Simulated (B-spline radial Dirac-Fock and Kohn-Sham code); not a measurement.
Run log: Rf

ΔSCF core binding energies without Breit or QED terms, calculated with a radial atomic solver. Keys: rel is the Hamiltonian (dirac, or spin-free x2c and nr, where L3 and M5 stand for the whole 2p and 3d shells), method is hf or an exchange,correlation pair (spin-unpolarised, also for the hole states), nuc the nuclear model, radius_factor scales its radius, rmax is the box in bohr, h the logarithmic mesh step, order the B-spline order, points the quadrature points per cell, c_factor scales the speed of light, and damp, ndamp, maxit and tol steer the iteration. The run stops when the commutator error falls below 10·tol·max(1, Z/10), or the numerical noise floor, and the energy has settled to about 1e-8 Ha; the virial ratio is −V/T.

Input (task.json):

```json
{"items": [{"Z": 104, "q": 0, "cfg": [[1, 0, 2], [2, 0, 2], [2, 1, 6], [3, 0, 2], [3, 1, 6], [3, 2, 10], [4, 0, 2], [4, 1, 6], [4, 2, 10], [4, 3, 14], [5, 0, 2], [5, 1, 6], [5, 2, 10], [5, 3, 14], [6, 0, 2], [6, 1, 6], [6, 2, 2], [7, 0, 2]], "A": 267, "rrms": 5.9532, "do": "settings", "holes": ["K", "L3", "M5"],
  "settings": [{"rel": "dirac", "method": "hf", "nuc": "fermi", "radius_factor": 1.0, "rmax": 45.0, "h": 2.0, "order": 8, "points": 10, "c_factor": 1.0, "maxit": 87, "damp": 0.5, "ndamp": 3, "tol": 1e-08}]}]}
```

Command: `python xray2_run.py task.json out`

Ground-state iterations:

```
iter   energy (Ha)        error
   1   -26082.96327996  2.47e+01
   2   -26673.19549027  8.99e+00
   3   -26736.02863132  3.65e+00
   4   -26743.45592720  1.65e+00
   5   -26744.66618217  2.92e-01
   6   -26744.79205539  1.20e-02
   7   -26744.79417071  3.17e-03
   8   -26744.79444204  4.27e-04
   9   -26744.79445334  7.27e-05
  10   -26744.79445385  1.10e-05
  11   -26744.79445387  2.05e-06
  12   -26744.79445387  2.76e-07
```

The ground state converged in 12 iterations, with total energy -26744.79445 Ha, virial ratio 1.66483 and highest orbital energy -2.48 eV. ΔSCF binding energies: K (1s) 101033.3 eV, L3 (2p3/2) 18659.7 eV, M5 (3d5/2) 6754.9 eV.

**Question.** One setting is unsound. Which, and why?

**Answer.** h is too large to resolve the orbitals. With the default settings (Dirac Hartree-Fock): The ground state converged in 12 iterations, with total energy -38692.68630 Ha, virial ratio 1.75450 and highest orbital energy -5.12 eV. ΔSCF binding energies: K (1s) 157948.7 eV, L3 (2p3/2) 22964.5 eV, M5 (3d5/2) 5029.9 eV.
